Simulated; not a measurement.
mer-Cr(maa)3 (C15H21CrO9), relaxed as a quartet with UKS PBE-D4/def2-SVP, starting from the GFN2-xTB geometry. Force threshold 0.03 eV/Å.

Single mean-field runs in def2-SVP are fitted with def2-universal-jkfit.

Start:

```xyz
46

C     0.7528    2.5585   -1.0035
C     1.7444    3.4955   -1.6592
C    -0.5111    3.0404   -0.6792
C    -1.5029    2.2456   -0.0802
C    -3.6860    2.1253    0.7794
C     2.7178   -1.4917    0.5184
C     3.7952   -2.4297    0.0199
C     2.8565   -0.9171    1.7770
C     1.9125   -0.0306    2.3213
C     1.2815    1.3186    4.1368
C    -1.5947   -2.4604    0.1797
C    -2.2646   -3.4857    1.0691
C    -1.8656   -2.4774   -1.1846
C    -1.2989   -1.5633   -2.0879
C    -1.1056   -0.8436   -4.3155
Cr    0.1861   -0.1446   -0.0196
O     1.1501    1.3787   -0.7887
O    -2.6638    2.8954    0.1694
O    -1.4208    1.0374    0.2307
O     1.7431   -1.2885   -0.2604
O     2.2184    0.4263    3.5567
O     0.8514    0.3651    1.7886
O    -0.8194   -1.6407    0.7480
O    -1.6711   -1.7427   -3.3757
O    -0.5111   -0.6274   -1.8237
H     2.6445    3.5485   -1.0500
H     2.0275    3.0910   -2.6289
H     1.3297    4.4896   -1.7859
H    -0.7699    4.0658   -0.8827
H    -4.5175    2.8079    0.9386
H    -3.3412    1.7121    1.7301
H    -3.9879    1.3005    0.1292
H     3.3393   -3.3702   -0.2828
H     4.2669   -1.9939   -0.8588
H     4.5457   -2.6134    0.7807
H     3.7154   -1.1438    2.3858
H     1.6774    1.5687    5.1184
H     0.3027    0.8420    4.2283
H     1.1772    2.2187    3.5257
H    -1.5047   -4.0166    1.6386
H    -2.9107   -2.9732    1.7794
H    -2.8500   -4.1922    0.4909
H    -2.5312   -3.2167   -1.5970
H    -1.4633   -1.1686   -5.2898
H    -0.0147   -0.8802   -4.2743
H    -1.4292    0.1804   -4.1119
```

```
step  energy (eV)  largest force component (eV/Å)  SCF passes
   1  -62675.3660                           1.429          37
   2  -62675.6223                           0.510          25
   3  -62675.6542                           0.078          25
   4  -62675.6543                           0.069          23
   5  -62675.6547                           0.123          23
   6  -62675.6569                           0.012          21
```

Force components are those of the run's own axes.

End:

```csv
atom,x (Å),y (Å),z (Å)
C1,0.770,2.544,-0.993
C2,1.789,3.461,-1.631
C3,-0.509,3.029,-0.687
C4,-1.510,2.222,-0.085
C5,-3.710,2.059,0.759
C6,2.704,-1.501,0.509
C7,3.761,-2.444,-0.017
C8,2.855,-0.912,1.770
C9,1.900,-0.015,2.316
C10,1.249,1.364,4.120
C11,-1.588,-2.456,0.197
C12,-2.233,-3.476,1.107
C13,-1.874,-2.464,-1.175
C14,-1.298,-1.537,-2.083
C15,-1.096,-0.776,-4.310
Cr16,0.188,-0.150,-0.013
O17,1.188,1.345,-0.777
O18,-2.683,2.847,0.152
O19,-1.413,1.002,0.247
O20,1.710,-1.312,-0.291
O21,2.194,0.459,3.544
O22,0.821,0.376,1.776
O23,-0.798,-1.630,0.790
O24,-1.666,-1.692,-3.371
O25,-0.490,-0.598,-1.810
H26,2.698,3.497,-0.997
H27,2.102,3.036,-2.607
H28,1.405,4.486,-1.785
H29,-0.770,4.071,-0.907
H30,-4.576,2.734,0.881
H31,-3.385,1.668,1.745
H32,-3.982,1.194,0.120
H33,3.289,-3.409,-0.291
H34,4.193,-2.024,-0.949
H35,4.572,-2.623,0.713
H36,3.737,-1.139,2.380
H37,1.656,1.637,5.110
H38,0.254,0.885,4.233
H39,1.127,2.269,3.491
H40,-1.443,-4.031,1.653
H41,-2.839,-2.952,1.874
H42,-2.875,-4.191,0.560
H43,-2.557,-3.215,-1.591
H44,-1.498,-1.068,-5.297
H45,0.011,-0.840,-4.309
H46,-1.381,0.269,-4.072
```

By distances, no bond broke or formed. The bond that changes most is C6–O20, from 1.26 to 1.29 Å (atoms count from 1).

No frequencies were taken in this run, so the end may be a saddle point.

It took 26 s on 2 threads of AMD EPYC 7R13 on a shared host and a share (18 GiB) of an NVIDIA H100 80GB HBM3, peak host memory 1.1 GiB.
